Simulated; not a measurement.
All-electron atom: Th3+ in [Rn] 5f1.

Method: Dirac Kohn-Sham, LDA (Slater exchange, Perdew-Wang correlation), spin-unpolarised, spherical densities, finite nucleus; open shells fill j = l - 1/2 first; Fermi nuclear charge, rms radius 5.7848 fm; computed with a radial shooting solver on a logarithmic mesh with Libxc functionals.

Energy parts (eV):
total: -721302.22
kinetic: 871945.00
electron-nucleus: -1849692.07
Hartree: 268564.64
exchange-correlation: -12119.78

Orbitals (lengths in bohr, moments of r in powers of bohr; <r^-3> diverges for s and p1/2):
orbital,occ.,eigenvalue (eV),<r^-3>,<r^4>,<1/r>
1s1/2,2,-109601.1,-,2.209e-07,117.7
2s1/2,2,-20319.96,-,0.00003031,29.63
2p1/2,2,-19604.60,-,0.00001740,29.62
2p3/2,4,-16175.55,32600,0.00003173,22.21
3s1/2,2,-5104.602,-,0.001080,10.81
3p1/2,2,-4774.548,-,0.0009178,10.73
3p3/2,4,-3989.342,8005,0.001423,8.771
3d3/2,4,-3453.238,1422,0.0009061,8.677
3d5/2,6,-3291.927,1108,0.001029,8.273
4s1/2,2,-1295.281,-,0.02226,4.630
4p1/2,2,-1146.836,-,0.02276,4.525
4p3/2,4,-944.2209,2084,0.03409,3.848
4d3/2,4,-704.0122,345.3,0.03635,3.667
4d5/2,6,-666.5146,262.0,0.04072,3.525
4f5/2,6,-351.0687,63.50,0.04574,3.248
4f7/2,8,-341.5087,59.59,0.04837,3.195
5s1/2,2,-299.2567,-,0.4186,2.038
5p1/2,2,-242.4842,-,0.5105,1.927
5p3/2,4,-195.8308,477.5,0.7753,1.677
5d3/2,4,-112.5108,63.93,1.391,1.449
5d5/2,6,-105.6925,47.81,1.579,1.396
6s1/2,2,-65.0351,-,10.10,0.8585
6p1/2,2,-48.7813,-,16.04,0.7620
6p3/2,4,-40.9563,78.40,25.32,0.6659
5f5/2,1,-23.0745,4.497,17.77,0.8464
5f7/2,0,-22.4385,4.115,19.50,0.8265

The highest occupied level is 5f5/2 at -23.074 eV. The electron density at the nucleus is 5.194e+06 e/bohr^3. For comparison, the ionisation energy in NIST's Atomic Spectra Database is 28.65 eV (measured). In exact Kohn-Sham theory the highest level is minus the ionisation energy, but local and semilocal functionals leave it too shallow, through self-interaction and a potential that decays too fast; potentials with the right tail come closer. The density falls to 0.001 e/bohr^3 at r = 3.68 bohr. Summed over all electrons, <r^2> = 52.25 bohr^2, which gives a Langevin (diamagnetic) susceptibility term of -41.4 x 10^-6 cm^3/mol.

Beside tabulated values, note that spin-unpolarised runs miss the spin-polarisation part of the exchange energy of open shells.

The calculation behind this took 0.21 s of wall time on one thread (processor not recorded).
